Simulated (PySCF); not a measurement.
A PySCF script (with the pyscf-properties extension) for the NMR shieldings of SMILES Cl[CH](Cl)[Al-]1([Br])[Cl+][AlH2-][Cl+]1, CH$_{3}$Al$_{2}$BrCl$_{4}$, on a GFN2-xTB geometry:

```python
import basis_set_exchange as bse
import numpy as np
from pyscf import gto, dft
from pyscf.prop import nmr

atoms = """
Cl   -2.363708   -0.655642    1.458888
C    -1.727517   -1.166120   -0.160344
Cl   -2.514121   -0.052264   -1.355362
Al   -0.651293    0.493405    0.137659
Br   -1.197438    2.643181    0.634527
Cl    1.007188   -0.052248    1.519525
Al    2.438697    0.157052   -0.099117
Cl    0.846933    0.620139   -1.502019
H    -2.087349   -2.171187   -0.355449
H     2.982503   -1.241232   -0.450813
H     3.271530    1.427586    0.146542
"""
names = dict.fromkeys(["Cl", "C", "Al", "Br", "H"], "pcSseg-1")
basis = {el: gto.basis.parse(bse.get_basis(n, elements=[el], fmt="nwchem")) for el, n in names.items()}
mol = gto.M(atom=atoms, basis=basis, charge=0, verbose=0)
mf = dft.RKS(mol, xc="PBE0")
mf.grids.level = 2
mf.grids.alignment = dft.numint.BLKSIZE   # the property module wants whole blocks of grid points
mf.conv_tol = 1e-9
mf.kernel()

calc = nmr.RKS(mf)   # GIAO
C = mf.mo_coeff
Co = C[:, mf.mo_occ > 0]
resp = mf.gen_response(singlet=True, hermi=2)
def vind(x):   # induced exchange potential for any number of trial vectors
    d = np.einsum("pi,xij,qj->xpq", C, 2 * x.reshape(-1, C.shape[1], Co.shape[1]), Co, optimize=True)
    return np.einsum("xpq,pi,qj->xij", resp(d - d.transpose(0, 2, 1)), C, Co, optimize=True).ravel()
mo1, _ = nmr.rhf.solve_mo1(calc, with_cphf=vind)
sigma = calc.kernel(mo1)
for i, s in enumerate(sigma):   # ppm
    w = np.linalg.eigvalsh((s + s.T) / 2)
    print("%2d %-2s iso %8.1f  s11 %8.1f  s22 %8.1f  s33 %8.1f" % (i, mol.atom_pure_symbol(i), w.mean(), *w))
```

Question: Give the expected output.

Answer: 
```
 0 Cl iso    736.2  s11    429.2  s22    853.5  s33    926.0
 1 C  iso    109.9  s11     38.2  s22    142.5  s33    149.0
 2 Cl iso    736.4  s11    429.5  s22    854.0  s33    925.7
 3 Al iso    545.1  s11    510.0  s22    512.3  s33    612.9
 4 Br iso   2514.5  s11   2314.9  s22   2394.8  s33   2833.7
 5 Cl iso    876.6  s11    786.7  s22    829.4  s33   1013.7
 6 Al iso    417.7  s11    366.1  s22    379.0  s33    508.1
 7 Cl iso    876.1  s11    787.3  s22    828.1  s33   1012.9
 8 H  iso     25.0  s11     18.5  s22     25.9  s33     30.7
 9 H  iso     27.3  s11     23.8  s22     23.9  s33     34.1
10 H  iso     27.2  s11     23.7  s22     24.3  s33     33.7
```

These numbers come from an equivalent density-fitted implementation of the same equations, which agrees with the script to about 0.01 ppm for H and up to a few tenths of a ppm for heavy atoms, so last digits may differ.

Relativistic effects, spin–orbit coupling among them, are left out; they matter for Br and for the light atoms bonded to it.

Size and cost of the density-fitted run: 217 basis functions, 89 s wall time on 1 thread of an Arm Neoverse N1, shared host; peak memory 0.96 GiB.
